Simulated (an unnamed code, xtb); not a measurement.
## Relative energy of two isomers of C7H6N2

We compare X, `Cc1cccnc1C#N`, a singlet, with Y, `c1ccc2[nH]ncc2c1`, a singlet. Both are isolated molecules in the gas phase, relaxed with PBE0-D3(BJ)/def2-SVP.

Runs give these differences E(Y) − E(X): GFN2-xTB −0.979 eV; HF/STO-3G −0.094 eV (at GFN2-xTB geometries); r2SCAN-D4/def2-SVP −0.495 eV (at GFN2-xTB geometries).

Problem. Estimate E(Y) − E(X) at the level CCSD(T)/def2-SVP + ΔMP2/def2-TZVPP.

Solution. Too close to call at this level: CCSD(T)/def2-SVP + ΔMP2/def2-TZVPP gives E(Y) − E(X) = +0.020 eV.

The same difference at several levels:

| level | geometry | E(Y) − E(X) (eV) | departure from the last row (eV) | job, with rough time for the two |
| --- | --- | --- | --- | --- |
| GFN2-xTB | GFN2-xTB | −0.979 | −0.999 | optimisation |
| HF/STO-3G | GFN2-xTB | −0.094 | −0.114 | single point, 0.48 s |
| r2SCAN-D4/def2-SVP | GFN2-xTB | −0.495 | −0.515 | single point, 5.1 s |
| PBE0-D3(BJ)/def2-SVP | PBE0-D3(BJ)/def2-SVP | −0.562 | −0.582 | optimisation, 36 s |
| HF/def2-SVP | PBE0-D3(BJ)/def2-SVP | +0.239 | +0.219 | part of the CCSD(T) run |
| MP2/def2-SVP | PBE0-D3(BJ)/def2-SVP | +0.027 | +0.006 | part of the CCSD(T) run |
| CCSD(T)/def2-SVP | PBE0-D3(BJ)/def2-SVP | +0.089 | +0.068 | single point |
| CCSD(T)/def2-SVP + ΔMP2/def2-TZVPP | PBE0-D3(BJ)/def2-SVP | +0.020 |  | single point, 2.5 min |

As drawn, Y has 3 C∷C, 1 N∷N, 1 N–H in place of 2 C–C, 1 C≡N, 1 C–H (∷ is an aromatic bond). Structure X has a 6-membered ring (with an aromatic ring), Y a 5-membered ring and a 6-membered ring (with an aromatic ring).

The largest departure from CCSD(T)/def2-SVP + ΔMP2/def2-TZVPP is that of GFN2-xTB, 0.999 eV. The last row adds to CCSD(T) the change of the MP2 difference between the two basis sets, here −0.068 eV.

With thermal terms from frequencies at re-optimised GFN2-xTB minima (ideal gas, soft modes damped towards free rotors, one conformer each, 298.15 K, 1 atm): the zero-point term adds +0.087 eV; ΔH is +0.057 and ΔG +0.182 eV.

The correlated steps freeze 9 core orbitals. Programs: unnamed code, xtb 6.7.1; the last row on 4 threads of Arm Neoverse V1 on a shared host.

Wall times with 15 atoms in the input: unnamed code (10 runs), 0.24 to 64 s each. They ran on 4 threads of Arm Neoverse V1. Each time covers all that its run computed. The machines were shared with other jobs. The unnamed code was a development build.
